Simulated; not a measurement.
Results of a calculation; reference values are marked as such.
Tl2+, configuration [Xe] 4f14 5d10 6s1 (the NIST ground configuration). Code: a radial shooting solver on a logarithmic mesh with Libxc functionals. Model: Dirac Kohn-Sham, XLYP, spin-unpolarised, spherical densities, finite nucleus; Fermi nuclear charge, rms radius 5.4759 fm.

Normalised radial functions P(r) = r R(r) (large component), r in bohr:

r	4f7/2	5p3/2
0.002041	0.0000	0.0060
0.002745	0.0000	0.0103
0.00369	0.0000	0.0175
0.004961	0.0000	0.0292
0.006724	0.0000	0.0485
0.00904	0.0001	0.0774
0.01215	0.0003	0.1192
0.01634	0.0009	0.1748
0.02197	0.0025	0.2387
0.02978	0.0073	0.2943
0.04003	0.0197	0.3021
0.05382	0.0500	0.2157
0.07236	0.1183	0.0074
0.09807	0.2610	-0.2752
0.1319	0.5045	-0.4310
0.1773	0.8528	-0.2513
0.2383	1.2296	0.2423
0.3204	1.4762	0.6212
0.4343	1.4378	0.3768
0.5839	1.1199	-0.3980
0.785	0.6848	-1.0537
1.055	0.3173	-1.1051
1.419	0.1059	-0.7014
1.923	0.0228	-0.2766
2.586	0.0031	-0.0681
3.476	0.0002	-0.0092
4.674	0.0000	-0.0006
6.283	0.0000	0.0000

4f7/2: eigenvalue -129.41 eV, 0 radial nodes, <r> = 0.471 bohr, 90 % of the charge inside 0.751 bohr. 5p3/2: eigenvalue -88.426 eV, 3 radial nodes at r = 0.0730, 0.209, 0.507 bohr, <r> = 1.04 bohr, 90 % of the charge inside 1.50 bohr.

Cost: the run behind this took 0.22 s on one thread of Arm Neoverse N1. The host was shared with other jobs, which can slow a run.
